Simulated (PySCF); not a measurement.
# Computed structure and properties of [LrF2]+

System: [LrF2]+ (singlet); start: template (C2v). Method: PySCF 2.14.0, RKS PBE0, Lr Stuttgart RSC 1997 with ECP60, F def2-SVP; non-relativistic Hamiltonian with scalar-relativistic core potentials where named; density fitting; no spin-orbit coupling.

Input of the relaxation:

```python
mol = gto.M(atom='''
Lr     0.00000     0.00000    -0.10648
F      1.87920    -0.00000     0.73452
F     -1.87920     0.00000     0.73452''',
    basis={'Lr': 'Stuttgart RSC 1997', 'F': 'def2-SVP'},
    ecp={'Lr': 'Stuttgart RSC 1997'},
    charge=1, spin=0)
mf = dft.RKS(mol, xc='PBE0')
mf.grids.atom_grid = (50, 194)  # f atoms: unpruned, at least (60, 302)
mf = mf.density_fit()  # fitting sets: Lr AutoAux, F def2-universal-JKFIT
mf.conv_tol = 1e-08; mf.max_cycle = 55
mf.kernel(dm0)  # dm0: converged density of the start geometry
# quasi-Newton relaxation in Cartesian coordinates to a largest gradient under 0.00045 Eh/bohr, steps kept in the point group
```

Run from Python with OMP_NUM_THREADS=2; the lines above give its settings. Where DIIS fails, smearing, a level shift and second-order steps follow.
It took 29 s on 2 threads of Arm Neoverse V1, on a shared host, from the converged density of the start.

Course of the relaxation:

```csv
step,energy above end (eV),largest force component within the symmetry (eV/Å)
0,0.5536,2.429
1,0.1773,0.729
2,0.0404,0.352
3,0.0030,0.392
4,0.0004,0.144
5,0.0000,0.002
```

Relaxed geometry (C2v):

```xyz
3

Lr    0.0000    0.0000   -0.3245
F     1.5306    0.0000    0.8435
F    -1.5306    0.0000    0.8435
```

| contact | Å |
| --- | --- |
| Lr1–F2 (F) | 1.925 |
| Lr1–F3 (F) | 1.925 |

On the finer grid (75, 302):

```json
{"HOMO": "-16.37 eV", "LUMO": "-9.20 eV", "Dipole about the centre of mass": "6.04 D", "Set of Mulliken populations of Lr1 outside the core potential": "s 4.21, p 12.16, d 10.93, f 14.09", "D3(BJ) dispersion energy (not in the energies)": "-0.026 eV"}
```

| atom | Mulliken (e) | Löwdin (e) | spin (e) |
| --- | --- | --- | --- |
| Lr1 | 1.61 | 1.15 | 0.00 |
| F2 | -0.31 | -0.08 | 0.00 |
| F3 | -0.31 | -0.08 | 0.00 |

On the grid (50, 194), as all that follows. Harmonic modes: a minimum; lowest 156 cm⁻¹ (negative: unstable), highest 675 cm⁻¹, zero-point energy 0.092 eV.

Taking off one F (charge -1, singlet; the rest: singlet) in vacuum, both parts rigid, costs 18.28 eV; the small basis without counterpoise inflates it. Most of it is the attraction of opposite charges; other ways to part are cheaper, and one spin state was tried for the rest.

Rigid scan of F along the line from its metal:

| distance to F2 (Å) | energy (eV) |
| --- | --- |
| 1.63 | 2.162 |
| 1.73 | 0.801 |
| 1.83 | 0.169 |
| 1.93 | 0.000 |
| 2.03 | 0.123 |
| 2.13 | 0.425 |
| 2.33 | 1.294 |
| 2.63 | 2.739 |
| 3.03 | 4.373 |
| 3.53 | 5.753 |

One start shape was tried, so this needn't be the lowest isomer.

No other spin state of this charge was computed.
